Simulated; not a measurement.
**Cost against result**

Saddle point of CH$_{16}$OSi$_{5}$, closed shell (Si₄H₁₀ ([SiH3][SiH]([SiH3])[SiH3]) + CH₆OSi ([CH3][O][SiH3]) → Si₅H₁₂ ([SiH3][Si]([SiH3])([SiH3])[SiH3]) + CH₄O ([CH3][OH]); bonds formed: Si1–Si5, O2–H4; bonds broken: Si1–O2, H4–Si5), PBE0-D4/def2-TZVP structure:

```xyz
23
angstrom
Si 0.2642 2.0346 -0.5628
O 0.9813 0.8242 -1.7342
C 2.2731 0.9334 -2.3737
H 0.7592 -0.0177 -1.1923
Si -0.5245 -0.4945 0.4909
Si -2.6653 -1.0912 -0.2175
Si 0.6092 -2.5046 0.8674
Si -0.7681 0.4218 2.6203
H 0.7549 3.1349 -1.4569
H -1.1973 2.2588 -0.4794
H 1.0264 2.2007 0.6956
H 2.3786 1.9625 -2.7075
H 2.2848 0.2558 -3.2246
H 3.0598 0.6808 -1.6627
H -3.4794 0.1296 -0.4889
H -3.4117 -1.9148 0.7758
H -2.6013 -1.8697 -1.4886
H 0.7823 -3.2594 -0.4096
H 1.9793 -2.2351 1.3954
H -0.0682 -3.4185 1.8317
H 0.5613 0.5494 3.2843
H -1.6536 -0.3767 3.5135
H -1.3450 1.7958 2.5237
```

Barriers are electronic and count from the start structure reached by relaxing down the imaginary mode.

Program: an electronic-structure code. Basis: as named in each row. Cores are frozen in the correlated methods. B3LYP uses VWN-RPA correlation. Extrapolation: Hartree–Fock as exp(−7.88 √X), correlation as X^−2.97.

Times are rough, for one single point on 4 threads of a shared host (AMD EPYC 7R13), with one NVIDIA H100 (or a share of it) where marked.

The estimate by CCSD(T) at an estimated basis limit (MP2 extrapolated from triple and quadruple zeta, plus CCSD(T) − MP2 in triple zeta) is 50.07 kcal/mol.

| method | basis | time (s) | barrier (kcal/mol) | method less estimate |
| --- | --- | --- | --- | --- |
| HF | STO-3G | under 1 | 83.78 | 33.72 |
| PBE-D4 | STO-3G | 1 | 47.29 | -2.78 |
| SPW92 | def2-SVP | 2 | 32.38 | -17.69 |
| SPW92 | def2-TZVPP | 2 (H100) | 34.25 | -15.82 |
| B3LYP-D4 | def2-TZVPP | 2 (H100) | 50.17 | 0.10 |
| PBE-D4 | def2-TZVPP | 2 (H100) | 39.01 | -11.05 |
| BLYP-D4 | def2-TZVPP | 2 (H100) | 46.84 | -3.22 |
| B3LYP-D4 | 6-31G | 3 | 37.51 | -12.56 |
| PBE0-D4 | def2-TZVPP | 3 (H100) | 43.53 | -6.54 |
| r2SCAN0-D4 | def2-TZVPP | 3 (H100) | 47.50 | -2.57 |
| PBE-D4 | def2-SVP | 3 | 37.76 | -12.31 |
| CAM-B3LYP-D4 | def2-TZVPP | 3 (H100) | 53.78 | 3.71 |
| r2SCAN-D4 | def2-TZVPP | 3 (H100) | 45.09 | -4.98 |
| BHLYP-D4 | def2-TZVPP | 3 (H100) | 55.78 | 5.71 |
| CCSD(T) | def2-SVP | 3 (H100) | 52.33 | 2.26 |
| PBE-QIDH | def2-TZVPP | 4 (H100) | 47.39 | -2.67 |
| PBE0-D4 | def2-SVP | 4 | 41.71 | -8.35 |
| RPA on PBE | def2-TZVPP | 4 (H100) | 51.65 | 1.58 |
| B97M-V | def2-TZVPP | 4 (H100) | 48.57 | -1.49 |
| wB97X-V | def2-TZVPP | 4 (H100) | 52.52 | 2.45 |
| B2PLYP | def2-TZVPP | 4 (H100) | 51.33 | 1.26 |
| wB97M-V | def2-TZVPP | 4 (H100) | 49.60 | -0.46 |
| MP2 | def2-QZVPP | 6 (H100) | 48.37 | -1.69 |
| wB97M-V | def2-SVP | 13 | 47.21 | -2.86 |
| CCSD(T) | def2-TZVPP | 30 (H100) | 50.39 | 0.32 |

All methods are single points on the PBE0-D4 structures.

No T1 diagnostic of these runs exceeds 0.014.

Labels in which every atom is bracketed show which atoms are joined, not bond orders.
